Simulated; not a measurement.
Question: Coherent X-ray form factor from a spherical all-electron density. Method: scalar-relativistic Kohn-Sham, LDA (Slater exchange, VWN5 correlation), spin-polarised, spherical densities, finite nucleus; Fermi nuclear charge, rms radius of each element as measured or else 0.836 A^(1/3) + 0.57 fm; computed with a radial shooting solver on a logarithmic mesh with Libxc functionals.

sin(theta)/lambda (1/angstrom)  f0 (electrons)
0.05                                    64.862
0.1                                     64.450
0.15                                    63.775
0.2                                     62.852
0.25                                    61.702
0.3                                     60.352
0.4                                     57.162
0.5                                     53.524
0.6                                     49.671
0.8                                     42.062
1                                       35.320
1.25                                    28.545
1.5                                     23.483
2                                       17.251

The species is in the configuration that NIST lists as its ground one. Which atom or ion scatters so?

Answer: The protactinium ion Pa26+, [Kr] 4d10 4f14 5s2 5p3. Extrapolating in s^2 from the first two rows gives f0(0) = 65.0, near the electron count 65; among species with that count, the fall with angle is slower the higher Z, and the table is that of Z = 91; from so few rows the species is fixed only to a neighbour or two.

Run time: the run behind this took 0.23 s of wall time on one thread (processor not recorded).
